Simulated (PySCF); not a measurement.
Structure problem from calculated spectra and properties.

Formula: C4H7NS2Si.

| Property | Result |
| --- | --- |
| 13C NMR | chemical shifts (computed TMS as zero) by class: 175.6 (1 C), 123.6 (1 C), 114.8 (1 C), 29.7 (1 C) ppm [GIAO PBE0/pcSseg-1] |
| UV, strongest line | among the 8 lowest singlet transitions: S3 at 5.37 eV (231 nm, f = 0.390) [TDDFT wB97X-D/def2-SVPD] |
| Polarisability | 123.2 au [wB97X-D/def2-SVPD] |
| UV, first state | lowest singlet excitation: 4.82 eV (257 nm, f = 0.002) [TDDFT wB97X-D/def2-SVPD] |
| Rotational structure | rotational constants A, B, C: 2.185, 0.475, 0.417 GHz [GFN2-xTB] |
| 1H NMR | chemical shifts (computed TMS as zero) by class: 6.88 (1 H), 5.80 (1 H), 4.60 (2 H), 2.37 (3 H) ppm [GIAO PBE0/pcSseg-1] |
| NMR, other nuclei | isotropic shieldings of nuclei other than C and H, by class: -95 (1 N), 429 (1 Si), 351 (1 S), 444 (1 S) ppm [GIAO PBE0/pcSseg-1] |

The electronic properties come from PySCF, for the isolated species, density fitting. Levels stand in brackets. Geometry: GFN2-xTB, one conformer, isolated molecule. Each NMR value is the plain mean over a class of atoms that symmetry, rotation or inversion makes alike.

Question: Give a SMILES that accounts for the data.

Answer: Numbering: `[CH3:1][S:2][S:3]/[CH:4]=[CH:5]/[SiH2:6][C:7]#[N:8]`. Its formula, C4H7NS2Si, gives 3 degrees of unsaturation: 0 rings and 3 π bonds in the structure found. 4 carbons fall into 4 classes; from least to most shielded: alkene CH carbon [C4] (175.6 ppm), cyano carbon [C7] (123.6 ppm), alkene CH carbon [C5] (114.8 ppm), S-methyl carbon [C1] (29.7 ppm). Hydrogen classes from least to most shielded: 1 H on an alkene CH carbon, C4 (6.88 ppm), 1 H on an alkene CH carbon, C5 (5.80 ppm), 2 H on an SiH2 silicon, Si6 (4.60 ppm), 3 H on an S-methyl carbon, C1 (2.37 ppm, a mean of values up to 0.6 ppm apart in this geometry). The other shieldings belong to: -95 ppm, cyano nitrogen [N8]; 429 ppm, SiH2 silicon [Si6]; 351 ppm, disulfide sulfur [S3]; 444 ppm, disulfide sulfur [S2]. The optimised geometry has point group C1 and is an asymmetric top. Structure: `CSS/C=C/[SiH2]C#N`. Computed isomers that give other values at the same levels: `N#C[C@@H]1S[C@H]1CS[SiH3]` (13C chemical shifts (computed TMS as zero) by class: 122.8 (1 C), 44.9 (1 C), 41.7 (1 C), 23.2 (1 C) ppm); `N#C[C@@H]1S[C@@H]1CS[SiH3]` (13C chemical shifts (computed TMS as zero) by class: 124.0 (1 C), 45.3 (1 C), 37.7 (1 C), 22.3 (1 C) ppm); `CSS/C=C\[SiH2]C#N` (13C chemical shifts (computed TMS as zero) by class: 171.1 (1 C), 126.2 (1 C), 120.0 (1 C), 28.7 (1 C) ppm). The assignments are read from this structure; whether some other isomer fits the data as well wasn't checked.

The values belong to the conformer `[CH3:1][S:2][S:3]/[CH:4]=[CH:5]/[SiH2:6][C:7]#[N:8]`: C1–S2–S3–C4 -89°, S2–S3–C4–C5 173°, C4–C5–Si6–C7 83°.

Wall-clock times with 15 atoms in the input: PBE0/pcSseg-1 NMR shielding (4 runs), 82 s to 2.2 min each; TDDFT wB97X-D/def2-SVPD, 2.9 min. They ran on one thread of Intel Xeon at 2.5 GHz. Each time covers all that its run computed. The hosts were shared, so the times are rough.
